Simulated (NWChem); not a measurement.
AlAsH$_{5}$F; SMILES of its parts [AsH3].[F][AlH2]

```xyz
8

Al    -0.6630     1.5010     0.0000
H     -1.4166     1.5276     1.4133
H     -1.4170     1.5286    -1.4132
F      0.9508     2.0360     0.0000
As     0.0588    -1.0755     0.0000
H      0.9423    -1.5772     1.1362
H      0.9355    -1.5805    -1.1401
H     -0.9228    -2.2431     0.0044
```
Atoms are numbered in this order, from 1.

Computed with NWChem. The geometry was optimised at PBE-D3(BJ)/def2-SVP. Hybrids' shares of exact exchange are those that their runs print; pure functionals count as 0. The functionals differ in more than this share.

| row | share of exact exchange | orbital gap (eV) |
|---|---|---|
| PBE/def2-TZVP | 0.00 | 5.26 |
| B3LYP/def2-TZVP | 0.20 | 7.00 |
| PBE0/def2-TZVP | 0.25 | 7.39 |
| MPW1K/def2-TZVP | 0.43 | withheld |
| BHandHLYP/def2-TZVP | 0.50 | 9.51 |

Q: Fit a straight line of the last column on the one before it, predict the withheld value, and compare with the run.

A: 
1. Means of the 4 shown rows: x = 0.237, y = 7.290. Slope Σ(x − x̄)(y − ȳ)/Σ(x − x̄)² = 1.077/0.1269 = 8.489; intercept 5.274.
2. The shown rows scatter about the line by 0.017 (root mean square); the largest residual is +0.03, at B3LYP/def2-TZVP.
3. At x = 0.43 (MPW1K/def2-TZVP; inside the shown range) the line gives 8.92.
4. The run gives 8.95, +0.03 from the line.
